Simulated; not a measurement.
Rn2+, configuration [Hg] 6p4 (the NIST ground configuration). All-electron calculation, Dirac Kohn-Sham, BLYP, spin-unpolarised, spherical densities, finite nucleus; open shells fill j = l - 1/2 first; Fermi nuclear charge, rms radius 5.6915 fm. Program: a radial shooting solver on a logarithmic mesh with Libxc functionals.

Spin-orbit splittings of the eigenvalues, e(l+1/2) - e(l-1/2), with zeta = 2 splitting/(2l+1) and mean radii in bohr:

shell  occ.  splitting (eV)  zeta (eV)  <r> j=l-1/2  <r> j=l+1/2
2p        6            2751       1834      0.05102      0.06045
3p        6           622.2      414.8       0.1532       0.1703
3d       10           130.3      52.12       0.1475       0.1526
4p        6           156.4      104.3       0.3563       0.3916
4d       10           29.14      11.66       0.3924       0.4034
4f       14           7.043      2.012       0.4044       0.4102
5p        6               ?          ?       0.8111       0.8953
5d       10           4.441      1.777        1.055        1.090
6p        4           4.336      2.891        2.087        2.337

Estimate the 5p splitting.

Answer. 32.77 eV (zeta = 21.85 eV).

Cost: the run behind this took 0.14 s (wall time) on one thread (processor not recorded).
